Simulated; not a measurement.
Values are calculated unless marked as measured or tabulated.
Sm, 62 electrons, occupied as [Xe] 4f6 6s2 (the NIST ground configuration).

Code: a radial shooting solver on a logarithmic mesh with Libxc functionals. Model: scalar-relativistic Kohn-Sham, Wu-Cohen GGA, spin-polarised, spherical densities, point nucleus; open shells are filled with parallel spins first (spin-orbit coupling, left out, can overturn this in heavy ions).

Energy parts (Ry):
total: -20853.0002
kinetic: 22291.7310
electron-nucleus: -50772.1958
Hartree: 8096.6447
exchange-correlation: -469.1800

Orbitals (lengths in bohr, moments of r in powers of bohr; r(max) is where P^2 peaks):
orbital  occ.  eigenvalue (Ry)   r(max)
1s up       1        -3430.501  0.01449
1s down     1        -3430.501  0.01449
2s up       1        -560.5036  0.08216
2s down     1        -560.5012  0.08216
2p up       3        -500.0343  0.06635
2p down     3        -500.0327  0.06635
3s up       1        -122.7890   0.2337
3s down     1        -122.6533   0.2336
3p up       3        -103.8856   0.2291
3p down     3        -103.7509   0.2290
3d up       5        -78.26208   0.1877
3d down     5        -78.15777   0.1876
4s up       1        -24.47974   0.5395
4s down     1        -24.13827   0.5392
4p up       3        -18.26915   0.5631
4p down     3        -17.92796   0.5627
4d up       5         -9.55563   0.5877
4d down     5         -9.21732   0.5872
5s up       1         -3.24722    1.256
5s down     1         -3.05221    1.268
5p up       3         -1.75861    1.427
5p down     3         -1.61048    1.448
6s up       1         -0.27173    3.633
4f up       6         -0.27022   0.6135
6s down     1         -0.25341    3.765
5d up       0         -0.14155    2.133
5d down     0         -0.09778    2.286
6p up       0         -0.08938    4.840
6p down     0         -0.08335    5.001

The highest occupied level is 6s down at -3.448 eV. For comparison, the ionisation energy in NIST's Atomic Spectra Database is 5.644 eV (measured). In exact Kohn-Sham theory the highest level is minus the ionisation energy, but local and semilocal functionals leave it too shallow, through self-interaction and a potential that decays too fast; potentials with the right tail come closer. Summed over all electrons, <r^2> = 83.85 bohr^2, which gives a Langevin (diamagnetic) susceptibility term of -66.4 x 10^-6 cm^3/mol.

Cost: the run behind this took 0.37 s on one thread (processor not recorded).
